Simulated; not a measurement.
Values are calculated unless marked as measured or tabulated.
Coulomb parameter of the 6d shell of the rutherfordium ion Rf+ in the model configuration [Rn] 5f14 6d2 7s1, as a second difference U = [E(n + 1) + E(n - 1) - 2 E(n)] / (1)^2 with all orbitals relaxed. "Bare": the charge of the atom changes with n. "Screened": the 7s shell takes up the change at fixed total charge, which measures U(6d,6d) + U(7s,7s) - 2 U(6d,7s). Code: a radial shooting solver on a logarithmic mesh with Libxc functionals. Model: Dirac Kohn-Sham, LDA (Slater exchange, Perdew-Wang correlation), spin-unpolarised, spherical densities, point nucleus; open shells are shared between the two j in proportion to 2j + 1.

case             configuration  E - E(n) (eV)
start        [Rn] 5f14 6d2 7s1          0.000
bare +1      [Rn] 5f14 6d3 7s1         -5.341
bare -1      [Rn] 5f14 6d1 7s1         13.084
screened +1      [Rn] 5f14 6d3          3.434
screened -1  [Rn] 5f14 6d1 7s2         -3.211

U(bare) = 7.743 eV, U(screened by 7s) = 0.223 eV.

Timing: 5 timed runs behind this needed 0.31 to 0.35 s of wall time each (median 0.32 s), on one thread (processor not recorded).
